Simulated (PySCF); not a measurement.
Numbering as in the mapped SMILES `[CH2:1]=[CH:2][SiH2:3][Si@@:4]([CH3:5])([PH2:6])[CH:7]=[O:8]`. Each H is labelled by its parent atom. Ha(C1) is cis to Si3; Ha(Si3) is pro-R; Hb(Si3) is pro-S; Hb(C1) is trans to Si3.

PySCF 2.14.0 with density-fitted response routines calculation with σ from GIAO-PBE0/pcSseg-1 and GFN2-xTB structure; averaged over atoms made equivalent by symmetry, fast rotation or ring inversion, relativity neglected, in vacuum, single conformer.

Referencing at the same level of theory: TMS for ¹³C and ¹H and ²⁹Si; ³¹P vs H3PO4; H2O for ¹⁷O.

| atoms | nucleus | count | Hirshfeld charge | δ (ppm) |
| --- | --- | --- | --- | --- |
| C2 | ¹³C | 1 | -0.14 | 138.0 |
| Si3 | ²⁹Si | 1 | 0.24 | ? |
| H(C2) | ¹H | 1 | 0.04 | 6.30 |
| C7 | ¹³C | 1 | 0.04 | 250.7 |
| P6 | ³¹P | 1 | -0.02 | ? |
| C1 | ¹³C | 1 | -0.08 | 144.0 |
| Si4 | ²⁹Si | 1 | 0.24 | -24.4 |
| Ha(Si3) | ¹H | 1 | -0.07 | ? |
| H(P6) | ¹H | 2 | -0.01 | 0.95 |
| H(C5) | ¹H | 3 | 0.04 | ? |
| Hb(C1) | ¹H | 1 | 0.05 | 6.43 |
| C5 | ¹³C | 1 | -0.21 | -2.9 |
| O8 | ¹⁷O | 1 | -0.21 | 934.2 |
| Hb(Si3) | ¹H | 1 | -0.07 | 4.32 |
| H(C7) | ¹H | 1 | 0.03 | ? |
| Ha(C1) | ¹H | 1 | 0.05 | 6.21 |

Fill in the missing shifts.

Results:


- H(C7): 12.35 ppm, hydrogen on a carbonyl carbon
- Ha(Si3): 4.36 ppm, hydrogen on a silicon bonded to C, Si
- H(C5): 0.54 ppm, hydrogen on a methyl carbon bonded to Si; an electropositive neighbour shields it, as in TMS itself
- Si3: -69.7 ppm, silicon bonded to C, Si, 2 H
- P6: -302.1 ppm, phosphorus bonded to Si, 2 H

Shifts are as computed. Against solution values, carbons near 30 ppm lie about +3 ppm off and those near 130 ppm about +5 ppm. Of 1211 compounds with measured shifts, 218 miss one by over three times the rms of a fit or turn the order of signals round; such compounds aren't used in these exercises. Unscaled 17O shifts of doubly bonded oxygen tend to come out too high, by tens of ppm or more. Experimental scales use liquid or dissolved standards, which lie at an offset from isolated H2O (liquid H2O: subtract about 36 ppm) and H3PO4.

The PBE0/pcSseg-1 NMR shielding run behind this (19 atoms in its input) needed 90 s of wall time on one thread of Arm Neoverse N1, with a peak memory of 0.94 GiB. The host was shared with other jobs, which can slow a run.
